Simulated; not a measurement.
Species: Mt L. Configuration: [Kr] 4d10 4f12 5s2 (not the ground configuration). Calculated with a radial shooting solver on a logarithmic mesh with Libxc functionals: Dirac Kohn-Sham, LDA (Slater exchange, Perdew-Wang correlation), spin-unpolarised, spherical densities, finite nucleus; open shells fill j = l - 1/2 first; Fermi nuclear charge, rms radius 6.02 fm (estimated from 0.836 A^(1/3) + 0.57 fm).

Unscreened Slater integrals over Kohn-Sham orbitals (eV). Large and small components are both included. Empty in this configuration: 5p1/2.

\begin{tabular}{lr}
integral & value \\ \hline
F0(5s1/2,5s1/2) & 56.000 \\
F0(5s1/2,4f7/2) & 66.621 \\
G3(5s1/2,4f7/2) & 7.7615 \\
F0(5s1/2,4f5/2) & 66.894 \\
G3(5s1/2,4f5/2) & 7.5611 \\
F0(5s1/2,4d5/2) & 65.641 \\
G2(5s1/2,4d5/2) & 8.9603 \\
F0(5s1/2,5p1/2) & 55.893 \\
G1(5s1/2,5p1/2) & 38.015 \\
F0(4f7/2,4f7/2) & 97.866 \\
F2(4f7/2,4f7/2) & 52.187 \\
F4(4f7/2,4f7/2) & 34.145 \\
F6(4f7/2,4f7/2) & 25.011 \\
F0(4f7/2,4f5/2) & 98.754 \\
F2(4f7/2,4f5/2) & 52.509 \\
F4(4f7/2,4f5/2) & 34.320 \\
G2(4f7/2,4f5/2) & 51.643 \\
G4(4f7/2,4f5/2) & 33.779 \\
G6(4f7/2,4f5/2) & 24.740 \\
F0(4f7/2,4d5/2) & 92.887 \\
F2(4f7/2,4d5/2) & 46.046 \\
F4(4f7/2,4d5/2) & 29.816 \\
G1(4f7/2,4d5/2) & 46.613 \\
G3(4f7/2,4d5/2) & 32.273 \\
G5(4f7/2,4d5/2) & 23.741 \\
F0(4f7/2,5p1/2) & 66.501 \\
G4(4f7/2,5p1/2) & 7.4185 \\
F0(4f5/2,4f5/2) & 99.678 \\
F2(4f5/2,4f5/2) & 52.878 \\
F4(4f5/2,4f5/2) & 34.532 \\
F0(4f5/2,4d5/2) & 93.628 \\
F2(4f5/2,4d5/2) & 46.009 \\
F4(4f5/2,4d5/2) & 29.659 \\
G1(4f5/2,4d5/2) & 45.783 \\
G3(4f5/2,4d5/2) & 31.721 \\
G5(4f5/2,4d5/2) & 23.338 \\
F0(4f5/2,5p1/2) & 66.780 \\
G2(4f5/2,5p1/2) & 7.7951 \\
F0(4d5/2,4d5/2) & 90.177 \\
F2(4d5/2,4d5/2) & 45.762 \\
F4(4d5/2,4d5/2) & 31.062 \\
F0(4d5/2,5p1/2) & 65.537 \\
G3(4d5/2,5p1/2) & 8.4988 \\
F0(5p1/2,5p1/2) & 55.802 \\
\end{tabular}

The run behind this took 0.13 s of wall time on one thread (processor not recorded).
